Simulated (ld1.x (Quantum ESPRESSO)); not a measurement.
## Scattering properties, PAW potential for Ti

```
Element                 : titanium
Generator               : ld1.x (Quantum ESPRESSO) 7.5
Type                    : PAW
Functional              : PBE
Relativity              : scalar-relativistic
Frozen core             : [Ar]
Valence charge          : 4
Reference configuration : 3d2 4s0 4p0 (charge +2)
Partial waves           : 4s (bound, empty): rcut 2.36, rcutus 2.48 bohr; 4s channel at 3.9 Ry: rcut 2.36, rcutus 2.48 bohr; 4p (bound, empty): rcut 2.68, rcutus 3.14 bohr; 4p channel at 1.45 Ry: rcut 2.68, rcutus 3.14 bohr; 3d (bound): rcut 1.90, rcutus 2.62 bohr; 3d channel at -1.1 Ry: rcut 1.90, rcutus 2.62 bohr
Local potential         : all-electron potential smoothed inside 2.94 bohr (lloc = -2)
Core correction         : Bessel-smoothed model core, default radius (core density twice the valence density)
Augmentation charge     : PSQ, inside the norm-conserving radii
```

The phase is arctan(r·u′/u) with u = r·R(r), unwrapped; energies in Ry, scanned from -3 to 5 Ry. A pole is an energy at which the radial function vanishes at the test radius. The pseudo phase is shifted by a multiple of π to meet the all-electron one at the reference energy, and phase errors are pseudo minus all-electron; the curves can meet again beyond the range given. Levels narrower than the energy grid can be missing from the lists of poles.

Task: For each channel, where are the poles, and over which energies does the pseudopotential scatter like the atom?

Result:

| channel | radius (bohr) | reference energy (Ry) | poles, all-electron | poles, pseudo | unbroken range about the reference energy with phases within 0.05 rad | phase error 1 Ry above the reference energy (rad) |
| --- | --- | --- | --- | --- | --- | --- |
| s | 3.41 | -1.24 | -0.48, 4.23 | -0.48, 4.23 | below 1.4 | -0.001 |
| p | 3.41 | -0.91 | 0.18, 4.92 | 0.18, 4.33 | below 2.2 | -0.001 |
| d | 3.41 | -1.45 | -1.38, 1.34 | -1.38, 1.44 | below 2.3 | +0.002 |

Phases in the d channel:

```
E (Ry)  all-electron  pseudo
 -3.00         1.367   1.367
 -2.76         1.354   1.354
 -2.52         1.337   1.337
 -2.28         1.313   1.313
 -2.04         1.279   1.279
 -1.80         1.211   1.211
 -1.56         0.830   0.830
 -1.32        -1.685  -1.685
 -1.08        -1.847  -1.847
 -0.84        -1.954  -1.954
 -0.60        -2.104  -2.104
 -0.36        -2.408  -2.405
 -0.12        -3.135  -3.119
  0.12        -3.973  -3.954
  0.36        -4.342  -4.329
  0.60        -4.507  -4.495
  0.84        -4.600  -4.588
  1.08        -4.661  -4.649
  1.32        -4.708  -4.694
  1.56        -4.748  -4.731
  1.80        -4.786  -4.763
  2.04        -4.825  -4.794
  2.28        -4.872  -4.827
  2.52        -4.934  -4.863
  2.76        -5.031  -4.908
  3.00        -5.221  -4.969
  3.24        -5.728  -5.062
  3.48        -6.793  -5.226
  3.72        -7.349  -5.580
  3.96        -7.551  -6.354
  4.20        -7.650  -7.073
  4.44        -7.709  -7.388
  4.68        -7.749  -7.537
  4.92        -7.779  -7.620
```

Time and hardware: the calculation behind this took 1.7 s of wall time on one thread (processor not recorded).
